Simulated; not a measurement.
Values are calculated unless marked as measured or tabulated.
The berkelium ion Bk2+, 95 electrons, occupied as [Xe] 4f14 5d10 5f9 6s1 6p6 6d1 (not the ground configuration).

Level of theory: Dirac Kohn-Sham, PBE, spin-unpolarised, spherical densities, finite nucleus; open shells fill j = l - 1/2 first; Fermi nuclear charge, rms radius 5.82 fm (estimated from 0.836 A^(1/3) + 0.57 fm) (a radial shooting solver on a logarithmic mesh with Libxc functionals).

Energy parts (eV):
| part | energy |
|---|---|
| total | -876110.88 |
| kinetic | 1104619.59 |
| electron-nucleus | -2289156.57 |
| Hartree | 322799.30 |
| exchange-correlation | -14373.20 |

Orbitals (lengths in bohr, moments of r in powers of bohr; <r^-3> diverges for s and p1/2; r(max) is where P^2 peaks):
orbital  occ.  eigenvalue (eV)   <1/r>  <r^-3>    r(max)      <r^2>  small-component weight
1s1/2       2        -131716.9   135.0       -  0.007361  0.0002249                1.44e-01
2s1/2       2        -25121.54   34.58       -   0.04472   0.003282                3.44e-02
2p1/2       2        -24302.03   34.60       -   0.03138   0.002229                3.46e-02
2p3/2       4        -19305.84   24.24   42910   0.04098   0.003388                2.86e-02
3s1/2       2        -6460.023   12.50       -    0.1266    0.02127                1.19e-02
3p1/2       2        -6078.604   12.43       -    0.1167    0.01897                1.19e-02
3p3/2       4        -4911.503   9.677   10890    0.1356    0.02503                1.01e-02
3d3/2       4        -4306.346   9.582    1950    0.1038    0.01865                9.99e-03
3d5/2       6        -4076.985   9.059    1452    0.1088    0.02024                9.56e-03
4s1/2       2        -1707.824   5.367       -    0.2809    0.09752                4.41e-03
4p1/2       2        -1531.565   5.261       -    0.2762    0.09651                4.31e-03
4p3/2       4        -1219.233   4.319    2961    0.3123     0.1228                3.62e-03
4d3/2       4        -938.9630   4.144   503.0    0.2993     0.1205                3.41e-03
4d5/2       6        -882.6187   3.960   363.8    0.3094     0.1286                3.25e-03
4f5/2       6        -513.4614   3.713   92.80    0.2599     0.1186                2.91e-03
4f7/2       8        -498.1339   3.643   86.22    0.2643     0.1224                2.84e-03
5s1/2       2        -400.1466   2.419       -    0.5757     0.4056                1.49e-03
5p1/2       2        -328.7288   2.308       -    0.5889     0.4349                1.39e-03
5p3/2       4        -250.2809   1.951   739.6    0.6618     0.5538                1.14e-03
5d3/2       4        -145.3487   1.731   106.4    0.7054     0.6806                9.31e-04
5d5/2       6        -133.6682   1.659   75.61    0.7286     0.7304                8.75e-04
6s1/2       1         -71.1117   1.014       -     1.213      1.961                3.63e-04
6p1/2       2         -49.9512  0.9007       -     1.315      2.436                2.91e-04
6p3/2       4         -37.3528  0.7491   111.8     1.520      3.330                2.12e-04
5f5/2       6         -21.4646   1.136   9.718    0.8871      1.691                4.43e-04
5f7/2       3         -19.9463   1.103   8.731    0.9053      1.808                4.21e-04
6d3/2       1         -15.0177  0.5026   7.897     2.049      7.335                9.32e-05
6d5/2       0         -14.1780  0.4768   5.358     2.151      8.068                8.40e-05

The highest occupied level is 6d3/2 at -15.018 eV. Summed over all electrons, <r^2> = 58.29 bohr^2, which gives a Langevin (diamagnetic) susceptibility term of -46.2 x 10^-6 cm^3/mol. The density falls to 0.001 e/bohr^3 at r = 3.88 bohr. The electron density at the nucleus is 9.45e+06 e/bohr^3.

The run behind this took 0.28 s on one thread (processor not recorded).
